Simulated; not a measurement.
Calculated with an electronic-structure code (gas phase, PBE0-D4/def2-TZVP geometries, no zero-point term in ΔE). CBS: MP2 limit from def2 TZ/QZ plus the TZ coupled-cluster correction, frozen cores. Functionals use def2-TZVPP. B3LYP here is the variant with VWN-RPA as its local correlation; programs differ in this. For Se outer-core shells are correlated without core-valence functions, which leaves a few kJ/mol of doubt a bond. Scalar relativity is left out up to krypton. Each species was taken in one conformer, which may not be the lowest.

Consider the substitution at a C–C bond: `CC(C)(C)[O][Zn][F]` + `CB(F)[SeH]` → `C[Se]B(C)F` + `CC(C)[O][Zn][F]`.

| level | ΔE (eV) |
| --- | --- |
| r2SCAN-D4 | 0.20 |
| ωB97M-V | 0.22 |
| PBE0 | 0.16 |
| B3LYP | 0.13 |
| HF/def2-TZVPP | 0.18 |
| SCS-MP2/def2-TZVPP | 0.20 |
| MP2/def2-QZVPP | 0.22 |
| MP2/CBS(def2) | 0.22 |

Problem. What does CCSD(T)/CBS give? (Best estimate.)

Solution. Computed: +0.22 eV. The listed levels differ from it by -0.02, 0.00, -0.06, -0.09, -0.04, -0.02, 0.00, 0.00 eV.

Largest T1 diagnostic among the species: 0.016.

The D4 term adds +0.03 eV with B3LYP and +0.02 eV with PBE0; it sums over pairs of atoms, weighted by their polarisabilities, and B3LYP, whose exchange is more repulsive, gets the larger term. In def2-TZVPP, CCSD(T) changes the Hartree–Fock value by +0.04 eV (the triples alone add +0.00 eV) and MP2 changes it by +0.04 eV.

CCSD(T)/CBS has its own doubt, a few kJ/mol and more with outer-core shells, so smaller differences from it don't rank the levels.

Wall times of runs on species here (8 to 16 atoms): PBE0-D4/def2-TZVPP single point (4 runs), 1.9 to 11 s each on 2 to 4 threads, plus one NVIDIA H100 GPU for 2 of the runs; PBE0-D4/def2-TZVP vibrational analysis (3 runs), 75 s to 5.4 min each on 2 to 4 threads, plus one NVIDIA H100 GPU for one of the runs. The processor was AMD EPYC 7R13 (where recorded). Some hosts and some GPUs were shared, so the times are rough. The program was a development build.
